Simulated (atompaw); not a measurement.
magnesium: PAW (atompaw) pseudisation with PBE, scalar-relativistic reference atom.

atompaw 4.2.0.5 input, output lines left out:

```
Mg 12
GGA-PBE scalarrelativistic loggrid 1500 logderivrange -9 5 351
3 3 0 0 0 0
3 0 0.5
3 1 0
0 0 0
c
v
v
v
v
2
1.25 0.95 0.95 1.15
n
n
y
-0.2
n
custom rrkj gramschmidtortho besselshape
bessel
1.10
1.10
0.75
1.25
0.90
```

All-electron outer shells of the reference configuration (PBE, scalar-relativistic, ld1.x):

| shell | level (eV) | outermost node (bohr) | outermost maximum (bohr) |
| --- | --- | --- | --- |
| 2s | -94.21 | 0.18 | 0.54 |
| 2p | -60.96 | – | 0.48 |
| 3s | -15.01 | 0.89 | 2.26 |
| 3p | -10.24 | 0.93 | 2.73 |

Results:

- Cutoffs needed: 140 Ry and 260 Ry (the cutoffs (Ry, on a coarse ladder) from which the occupation-weighted sum of valence levels, in a spherical-Bessel basis at the reference potential, stays within 10 and 1 mRy of its value at 400 Ry)
- Ghost test: no extra level below or beside the all-electron valence levels (s, p, d, f tested) (spherical-Bessel basis up to 400 Ry, 20 bohr box)
- Lowest eigenvalue of the overlap operator: 0.16 (p channel)
- Overlap eigenvalues printed by atompaw (projector basis): 0.487, 0.576, 28.6, 43.2, 57
- Share of each valence orbital outside the PAW sphere: 2s 6 %, 3s 95 %, 2p 8 %, 3p 97 %

Generation and tests took about 0.76 s on one core of a shared server CPU.
